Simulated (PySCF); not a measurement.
Hf(C5H4Br)Cl3, C₅H₄BrCl₃Hf (singlet state).
Structure used (PBE0-D3(BJ)/def2-SVP), in Å, numbered top down from 1:
```
atom  x, y, z in Å
Hf1    0.106   -0.020   -1.355
C2    -1.175   -0.010    0.798
Br3   -3.039   -0.038    0.710
C4    -0.337   -1.152    0.837
C5     1.000   -0.688    0.877
C6     0.980    0.729    0.859
C7    -0.369    1.155    0.807
H8    -0.673   -2.187    0.829
H9     1.892   -1.313    0.896
H10    1.855    1.379    0.860
H11   -0.732    2.180    0.771
Cl12   2.312   -0.023   -2.169
Cl13  -0.923    1.845   -2.350
Cl14  -0.917   -1.902   -2.326
```

NICS is the negative of the GIAO shielding at a point without a nucleus: at the ring centre (0) and 1 Å above and below it (1); zz is the component along the ring normal. Level: GIAO B3LYP/pcSseg-1 (def2-TZVP on Hf) (PySCF, non-relativistic apart from core potentials, gas phase) on the PBE0-D3(BJ)/def2-SVP geometry, one conformer. Atoms past krypton carry core potentials. Spin–orbit coupling is left out although an atom past zinc is present.

Ring bond lengths (Å): C2–C4 1.417, C4–C5 1.416, C5–C6 1.417, C6–C7 1.416, C7–C2 1.417.

Give the NICS values of each ring in ppm.

```tsv
ring	type	NICS(0)	NICS(1), two faces	NICS(1)zz, two faces	rms pucker (Å)	centre to ring atoms, mean (Å)
C2–C4–C5–C6–C7	5-membered carbocycle	-17.1	-23.8 / -10.4	-23.6 / -26.7	0.00	1.20
```

What do they say, and how far can they be read as aromaticity?

- C2–C4–C5–C6–C7: mean NICS(1)zz -25.2 ppm, shielded. C2, C4, C5, C6, C7 have four or more neighbours; no verdict on aromaticity is drawn. The two faces differ by 3.1 ppm, so no symmetry operation interchanges them.

At the first NICS(1) probe listed for ring C2–C4–C5–C6–C7, 1 Å off the ring, what do the in-plane components average?

The isotropic value is a third of the trace: (3 × -23.8 − (-23.6))/2 = -23.9 ppm.

Give the inner angles of the rings.

- C2–C4–C5–C6–C7: C2 109.0°, C4 107.2°, C5 108.3°, C6 108.3°, C7 107.2°; sum 540.0° against 540° for a flat convex ring.

How do the values depend on the level or the medium?

```json
{"level": "B3LYP/pcSseg-1 (def2-TZVP on Hf), gas", "NICS(0), C2–C4–C5–C6–C7": "-17.1", "mean NICS(1)zz, C2–C4–C5–C6–C7": "-25.2"}
{"level": "PBE0/pcSseg-1 (def2-TZVP on Hf), gas", "NICS(0), C2–C4–C5–C6–C7": "-17.4", "mean NICS(1)zz, C2–C4–C5–C6–C7": "-26.4"}
```

The geometry is the same throughout.

Wall time of the runs with 14 atoms in the input: B3LYP/pcSseg-1 Hf:def2-TZVP NMR shielding, 97 s; PBE0/pcSseg-1 Hf:def2-TZVP NMR shielding, 2.5 min. They ran on one thread of AMD EPYC. Each time covers all that its run computed. The hosts were shared, so the times are rough.
